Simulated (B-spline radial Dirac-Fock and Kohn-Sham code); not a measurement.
## Energy-loss ionisation edge M1 of Tb

System: atomic terbium, [Xe] 4f9 6s2. Method: the first Born approximation with generalised oscillator strengths from a Dirac-Hartree-Slater potential (longitudinal and transverse terms; continuum final states only, so no white lines or fine structure). Computed with a radial finite-basis atomic code. The edge is taken at 1968.0 eV (tabulated value).

Input file task.json (cfg lists n, l and occupation; rrms is the nuclear radius in fm):

```json
{"items": [{
  "Z": 65,
  "q": 0,
  "cfg": [[1, 0, 2], [2, 0, 2], [2, 1, 6], [3, 0, 2], [3, 1, 6], [3, 2, 10], [4, 0, 2], [4, 1, 6], [4, 2, 10], [4, 3, 9], [5, 0, 2], [5, 1, 6], [6, 0, 2]],
  "A": 159,
  "rrms": 5.06,
  "do": "eels",
  "beams": [[60, 5], [60, 20], [60, 50], [80, 100], [100, 10], [120, 5], [120, 10], [120, 50], [120, 100], [200, 10], [200, 20], [200, 100], [300, 5], [300, 50]],
  "edges": {"M1": 1968.0}
}]}
```

Launch: `python xray2_run.py task.json out`

Edge shape dσ/dE in barn per eV:

| E − edge (eV) | 60 kV, 5 mrad | 100 kV, 10 mrad | 120 kV, 5 mrad |
| --- | --- | --- | --- |
| 1 | 0.0202 | 0.108 | 0.0398 |
| 3 | 0.0201 | 0.108 | 0.0397 |
| 6 | 0.0199 | 0.107 | 0.0394 |
| 10 | 0.0196 | 0.105 | 0.0388 |
| 15 | 0.0193 | 0.104 | 0.0382 |
| 20 | 0.0191 | 0.103 | 0.0378 |
| 30 | 0.0188 | 0.102 | 0.0373 |
| 40 | 0.0185 | 0.100 | 0.0368 |
| 50 | 0.0182 | 0.0986 | 0.0361 |
| 65 | 0.0176 | 0.0956 | 0.0349 |
| 80 | 0.0170 | 0.0927 | 0.0338 |
| 100 | 0.0163 | 0.0894 | 0.0325 |
| 125 | 0.0155 | 0.0854 | 0.0310 |
| 150 | 0.0147 | 0.0815 | 0.0294 |
| 200 | 0.0133 | 0.0744 | 0.0267 |
| 250 | 0.0121 | 0.0680 | 0.0243 |
| 300 | 0.0110 | 0.0623 | 0.0221 |

For the first setting the maximum lies 1 eV above the edge. The intensity 300 eV above the edge is 54 % of the maximum.
